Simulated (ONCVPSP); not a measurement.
**LDA (Perdew-Zunger) ONCV dataset for astatine, fully relativistic all-electron reference.**

ONCVPSP 4.0.1 input, shortened (lines: element, Z, core and valence counts, functional; n l f; lmax; l rc ep ncon nbas qcut; lloc lpopt rc5 dvloc0; l nproj debl; icmod fcfact rcfact), LDA (Perdew-Zunger), fully relativistic:

```
  At 85.00   11    4        3      upf
    1    0    2.00
    2    0    2.00
    2    1    6.00
    3    0    2.00
    3    1    6.00
    3    2   10.00
    4    0    2.00
    4    1    6.00
    4    2   10.00
    5    0    2.00
    5    1    6.00
    4    3   14.00
    5    2   10.00
    6    0    2.00
    6    1    3.00
    3
    0    1.45    0.00    4    9    5.00
    1    1.70    0.00    4    8    5.60
    2    1.35    0.00    5    9   12.60
    3    0.75    0.00    4    9   24.90
    4    1    0.70    0.00
    0    2    0.90
    1    2    3.60
    2    3    3.10
    3    2    3.10
    0    0.00    0.00
```

Open shells are filled in proportion to 2j + 1.

All-electron outer shells of the reference configuration (LDA (Perdew-Zunger), scalar-relativistic, ld1.x):

```csv
shell,level (eV),outermost node (bohr),outermost maximum (bohr)
4f,-214.15,–,0.33
5s,-205.95,0.43,0.74
5p,-136.09,0.46,0.81
5d,-58.80,0.49,0.97
6s,-37.60,0.93,1.68
6p,-23.36,1.07,2.05
```

(1) Does the generator finish with these settings?

## Answers

(1) No. ONCVPSP 4.0.1 stopped with "optimize: ERROR ps0norm > uunorm, code will stop": the continuity conditions at rc already need more norm inside rc than the all-electron wave has, so norm conservation cannot be met. It happened in the s channel.

Cost: the ONCVPSP run behind this lasted 0.53 s of wall time on one thread (processor not recorded).
